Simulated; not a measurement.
The numbers below are computed, except where a source is named.
All-electron atom: Br I in [Ar] 3d10 4s2 4p5. Level of theory: Dirac Kohn-Sham, PW91, spin-unpolarised, spherical densities, finite nucleus; open shells are shared between the two j in proportion to 2j + 1; Fermi nuclear charge, rms radius 4.1629 fm (a radial shooting solver on a logarithmic mesh with Libxc functionals).

Normalised radial functions P(r) = r R(r) (large component), r in bohr:

```
   r/bohr * 3p1/2, o 3d5/2 (the largest magnitude, 1.41, reaches the edge; | marks zero, & curves that meet)
 0.004218                             &
 0.005537                             &
 0.007267                             o*
 0.009539                             o*
  0.01252                             o*
  0.01643                             o *
  0.02157                             o  *
  0.02831                             o    *
  0.03687                             o      *
  0.04839                             |o        *
  0.06352                             | o         *
  0.08338                             |  o           *
   0.1094                             |    o         *
   0.1436                             |        o *
   0.1886                             |  *          o
   0.2475                     *       |                  o
   0.3223         *                   |                      o
    0.423  *                          |                        o
   0.5552   *                         |                      o
   0.7288         *                   |                  o
   0.9566                  *          |            o
    1.256                         *   |      o
    1.648                            *|  o
    2.163                             *o
    2.817                             &
    3.697                             &
    4.853                             &
     6.37                             &
```

3p1/2: eigenvalue -178.12 eV, 1 radial node at r = 0.204 bohr, <r> = 0.557 bohr, 90 % of the charge inside 0.851 bohr. 3d5/2: eigenvalue -66.357 eV, 0 radial nodes, <r> = 0.592 bohr, 90 % of the charge inside 0.976 bohr.

Time and hardware: the calculation behind this took 0.15 s (wall time) on one thread (processor not recorded).
